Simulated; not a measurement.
The numbers below are computed, except where a source is named.
Coulomb parameter of the 5f shell of the neptunium ion Np3+ in the model configuration [Rn] 5f3 7p1, as a second difference U = [E(n + 0.25) + E(n - 0.25) - 2 E(n)] / (0.25)^2 with all orbitals relaxed. "Bare": the charge of the atom changes with n. "Screened": the 7p shell takes up the change at fixed total charge, which measures U(5f,5f) + U(7p,7p) - 2 U(5f,7p). Level of theory: Dirac Kohn-Sham, PBE, spin-unpolarised, spherical densities, finite nucleus; open shells are shared between the two j in proportion to 2j + 1; Fermi nuclear charge, rms radius 5.7436 fm (a radial shooting solver on a logarithmic mesh with Libxc functionals).

case                 configuration  E - E(n) (eV)
start                 [Rn] 5f3 7p1          0.000
bare +0.25         [Rn] 5f3.25 7p1         -7.961
bare -0.25         [Rn] 5f2.75 7p1          8.852
screened +0.25  [Rn] 5f3.25 7p0.75         -3.622
screened -0.25  [Rn] 5f2.75 7p1.25          3.933

U(bare) = 14.249 eV, U(screened by 7p) = 4.979 eV.

Timing: 5 timed runs behind this took 0.2 s of wall time each, on one thread (processor not recorded).
